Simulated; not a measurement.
Reactions of ClGeH$_{7}$Si$_{2}$, SMILES `[SiH3][GeH]([SiH3])[Cl]`.

Program: an electronic-structure code. Geometries: PBE0-D4/def2-TZVP. ΔE: electronic, gas phase. CBS: MP2 limit from def2 TZ/QZ plus the TZ coupled-cluster correction, frozen cores. This one scheme is used for every species, atoms too. For atomizations the MP2-based limit and the directly extrapolated one differ by several kJ/mol either way, and by 10 to 25 for some Ge, Se and Sn compounds, so smaller differences from it don't rank the levels. DFT in def2-TZVPP. B3LYP here is the variant with VWN-RPA as its local correlation; programs differ in this. Open shells (•) are unrestricted, without spin–orbit coupling. Spin–orbit coupling would lower the free atoms: a little for Cl, Si; clearly for Ge. Elements past krypton have def2 core potentials. Bonds to Ge, Sn are less sure, by a few kJ/mol each and by 10 to 20 or more in all where they break to atoms, as the def2 sets lack core-valence functions. Scalar relativity is left out up to krypton. Each species was taken in one conformer, which may not be the lowest.

```tsv
reaction	ωB97X-V (kJ/mol)	CCSD/CBS(def2) (kJ/mol)	B3LYP-D4 (kJ/mol)	CCSD(T)/CBS(def2) (kJ/mol)
`[SiH3][GeH]([SiH3])[Cl]` + H₂ → `[SiH3][GeH2][SiH3]` + HCl	51	47	55	50
`[SiH3][GeH]([SiH3])[Cl]` + ethane → `C[CH2][GeH]([SiH3])[Cl]` + SiH₄	28	28	33	27
`[SiH3][GeH]([SiH3])[Cl]` + SiH₄ → `[SiH3][GeH]([SiH3])[SiH3]` + HCl	49	43	49	41
`[SiH3][GeH]([SiH3])[Cl]` → `[SiH3][GeH2][Cl]` + `[SiH2]`	267	254	257	260
`[SiH3][GeH]([SiH3])[Cl]` + `CCSSC` → `C[CH2][GeH]([SiH3])[Cl]` + `CSS[SiH3]`	-57	-62	-54	-61
`[SiH3][GeH]([SiH3])[Cl]` → Cl• + Ge• + 7 H• + 2 Si•	3119	3066	3069	3097
`[SiH3][GeH]([SiH3])[Cl]` + `BCl` → `[SiH3][GeH]([Cl])[BH]Cl` + SiH₄	23	23	23	22
`[SiH3][GeH]([SiH3])[Cl]` + `CSBCl` → `[SiH3][GeH]([Cl])[BH]Cl` + `CS[SiH3]`	60	57	64	59
`[SiH3][GeH]([SiH3])[Cl]` + `[OH][Sn][OH]` → `[OH][Sn][O][SiH3]` + `[SiH3][GeH2][Cl]`	-84	-86	-83	-82
`[SiH3][GeH]([SiH3])[Cl]` + `N[SiH]1C[SiH2]1` → `[SiH3][GeH2][Cl]` + `N[Si@@H]1C[Si@H]1[SiH3]`	8	10	10	9
```

Largest T1 diagnostic: 0.018, for `[OH][Sn][OH]`.

Wall-clock times of runs on species here (2 to 14 atoms): PBE0-D4/def2-TZVPP single point (20 runs), 0.05 to 14 s each on 2 to 4 threads, plus one NVIDIA H100 GPU for one of the runs; PBE0-D4/def2-TZVP vibrational analysis (18 runs), 0.15 s to 6.1 min each on 2 to 4 threads. They ran on various AMD EPYC, Arm Neoverse and Intel Xeon processors (where recorded). Some hosts and some GPUs were shared, so the times are rough. The program was a development build.
